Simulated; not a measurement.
```yaml
crystal:
  periodic: [false, false, false]
  atoms:
    - {symbol: Ge, position_ang: [-1.621558, 2.911968, 1.600089]}
    - {symbol: C, position_ang: [0.887407, -1.608592, -0.885391]}
    - {symbol: C, position_ang: [0.315059, -0.576850, -0.326493]}
    - {symbol: C, position_ang: [1.480778, -2.644276, -1.429580]}
    - {symbol: C, position_ang: [-0.249564, 0.448494, 0.238831]}
    - {symbol: C, position_ang: [-0.812132, 1.469246, 0.802544]}
basis:
  gaussian: {orbitals: def2-TZVP, initial_orbitals: start.molden}
hamiltonian: {xc: pbe}
correlation: {method: rpa}
scf: {omitted_lower_state_checks: [starts]}
```

The file start.molden holds the orbitals of an earlier run on this structure, at another level or in another basis.

```sh
$ dft run in.yaml --threads 4 --pin off --events-out ev --progress --plain --max-ram 4787MiB
```

Output, abridged:

```
Functional definition: PBE
1315 factors; integrals over basis functions are off by at most 5.4e-4 eV
mean field evaluation 1: about -61681.8075 eV, gradient 1.1e1 eV
mean field evaluation 2: about -61681.9576 eV, gradient 2.1e-1 eV
mean field evaluation 4: about -61681.9617 eV, gradient 1.3e-3 eV
mean field evaluation 8: about -61681.9617 eV, gradient 3.9e-2 eV
mean field evaluation 16: about -61681.9617 eV, gradient 7.4e-5 eV
mean field -61681.96173643 eV, -2266.7702842785 hartree, gradient 7.7e-10 eV, S^2 0.000000; 0 other end points of the search recorded, 0 dependent functions left out; unrestricted orbitals would lower it
mean field evaluation 32: about -61619.6195 eV, gradient 1.7e0 eV
14 core orbitals not correlated: weight in the atoms' cores, before any rotation towards them, 1.000 or more for the frozen orbitals, at most 0.000 for the correlated occupied ones
reference -61617.07253772 eV, -2264.3856502095 hartree; 17, 17 occupied and 172, 172 virtual orbitals, 1315 factors
Error: the energy between an occupied orbital and the lowest state that it is excited into in its spin channel is -0.2337 eV and must be positive: a state without a gap has no random-phase energy
```

(1) Can the result of this run be used?

Results:

(1) No. The run stopped with an error. The reference has no gap: an occupied orbital lies above an empty one, and the correlation energy can't be formed.

Timing: the run behind this (6 atoms in its input) lasted 28 s of wall time on 4 threads of Arm Neoverse V1. The host was shared, so the time is rough. The program was a development build.
